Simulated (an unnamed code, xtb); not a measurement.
CH6BGaO2: which of two structures lies lower

Structure X is a singlet given by its coordinates and structure Y is `CB[O][GaH][OH]`, a singlet. Both are isolated molecules in the gas phase, relaxed with PBE0-D3(BJ)/pcseg-1; the shapes shown needn't be the lowest conformers.

X (Å):

```xyz
11

C     0.5198    0.2389    0.2954
B     0.5808   -1.0263    1.2600
Ga    2.9448   -2.2130    2.1552
O     1.4576   -2.1595    0.6896
O     1.4728   -0.7702    2.4875
H    -0.0189    1.0820    0.7544
H     1.5190    0.5967    0.0004
H    -0.0221    0.0010   -0.6311
H     0.9615   -2.8946    0.3115
H    -0.4987   -1.4833    1.5983
H     1.5689    0.1579    2.7317
```

Close contacts (Å): C1–B2 1.59, B2–O4 1.54, B2–O5 1.54, Ga3–O4 2.09, Ga3–O5 2.09, C1–H6 1.10, C1–H7 1.10, C1–H8 1.10, B2–H10 1.22, O4–H9 0.96, O5–H11 0.96.

Y (Å):

```json
{"atom": "C", "x (Å)": "-0.9853", "y (Å)": "0.5918", "z (Å)": "-0.4323"}
{"atom": "B", "x (Å)": "-0.8780", "y (Å)": "0.0313", "z (Å)": "1.0316"}
{"atom": "Ga", "x (Å)": "1.7413", "y (Å)": "-1.1683", "z (Å)": "0.7228"}
{"atom": "O", "x (Å)": "0.2119", "y (Å)": "-0.5896", "z (Å)": "1.5363"}
{"atom": "O", "x (Å)": "3.1240", "y (Å)": "-1.1529", "z (Å)": "1.8663"}
{"atom": "H", "x (Å)": "-1.1647", "y (Å)": "1.6771", "z (Å)": "-0.3949"}
{"atom": "H", "x (Å)": "-1.8696", "y (Å)": "0.1733", "z (Å)": "-0.9352"}
{"atom": "H", "x (Å)": "-0.1120", "y (Å)": "0.4163", "z (Å)": "-1.0766"}
{"atom": "H", "x (Å)": "-1.8146", "y (Å)": "0.1644", "z (Å)": "1.7896"}
{"atom": "H", "x (Å)": "1.8595", "y (Å)": "-1.6919", "z (Å)": "-0.7201"}
{"atom": "H", "x (Å)": "2.8772", "y (Å)": "-0.8214", "z (Å)": "2.7404"}
```

Task: Which of the two would you expect CCSD(T)/def2-SVP + ΔMP2/def2-TZVPP electronic energies to favour?

Result: Structure X; the calculation gives E(Y) − E(X) = +3.4 kcal/mol.

Level by level:

```tsv
level	geometry	E(Y) − E(X) (kcal/mol)	departure from the last row (kcal/mol)	job, with rough time for the two
PBE0-D3(BJ)/pcseg-1	PBE0-D3(BJ)/pcseg-1	+9.9	+6.5	optimisation, 8.3 min
HF/def2-SVP	PBE0-D3(BJ)/pcseg-1	+0.7	−2.7	part of the CCSD(T) run
MP2/def2-SVP	PBE0-D3(BJ)/pcseg-1	+1.6	−1.8	part of the CCSD(T) run
CCSD(T)/def2-SVP	PBE0-D3(BJ)/pcseg-1	+5.1	+1.7	single point
CCSD(T)/def2-SVP + ΔMP2/def2-TZVPP	PBE0-D3(BJ)/pcseg-1	+3.4		single point, 92 s
```

None of the levels shown reverses the order. The largest departure from CCSD(T)/def2-SVP + ΔMP2/def2-TZVPP is that of PBE0-D3(BJ)/pcseg-1, 6.5 kcal/mol. Levels run at GFN2-xTB geometries aren't shown. The last row adds to CCSD(T) the change of the MP2 difference between the two basis sets, here −1.7 kcal/mol.

With harmonic frequencies from PBE0-D3(BJ)/pcseg-1 (ideal gas, rigid rotor, one conformer each, 298.15 K, 1 atm): on the last row, ΔE + ΔZPE = 0.0 kcal/mol. A mode under 50 cm⁻¹ makes harmonic enthalpies and free energies unreliable, so none is given.

The correlated steps freeze 13 core orbitals; the filled d shell of Ga is correlated, in a basis made for valence electrons. Programs: unnamed code; the last row on 2 threads of Intel(R) Xeon(R) Processor @ 2.50GHz (Skylake/Cascade Lake) on a shared host.

Hardware: 14 timed runs behind this (inputs of 11 atoms), on 2 threads of Intel Xeon at 2.5 GHz (Skylake/Cascade Lake). The machines were shared, and the unnamed code was a development build.
